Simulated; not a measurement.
The numbers below are computed, except where a source is named.
Eu III, 61 electrons, occupied as [Xe] 4f7.

Level of theory: scalar-relativistic Kohn-Sham, LDA (Slater exchange, Perdew-Wang correlation), spin-unpolarised, spherical densities, point nucleus (a radial shooting solver on a logarithmic mesh with Libxc functionals).

Energy parts (eV):
part                      energy
total                 -294863.46
kinetic                315845.42
electron-nucleus      -718110.09
Hartree                113776.81
exchange-correlation    -6375.60

Orbitals (lengths in bohr, moments of r in powers of bohr; r(max) is where P^2 peaks):
orbital	occ.	eigenvalue (eV)	r(max)
1s	2	-48338.74	0.01421
2s	2	-7950.212	0.08062
2p	6	-7087.891	0.06514
3s	2	-1759.399	0.2291
3p	6	-1491.045	0.2246
3d	10	-1131.497	0.1837
4s	2	-359.5685	0.5274
4p	6	-271.2512	0.5504
4d	10	-148.2098	0.5731
4f	7	-16.4442	0.5920
5s	2	-58.4718	1.231
5p	6	-37.4672	1.402

The highest occupied level is 4f at -16.444 eV. Summed over all electrons, <r^2> = 40.10 bohr^2, which gives a Langevin (diamagnetic) susceptibility term of -31.8 x 10^-6 cm^3/mol.

Run time: the run behind this took 0.19 s of wall time on one thread (processor not recorded).
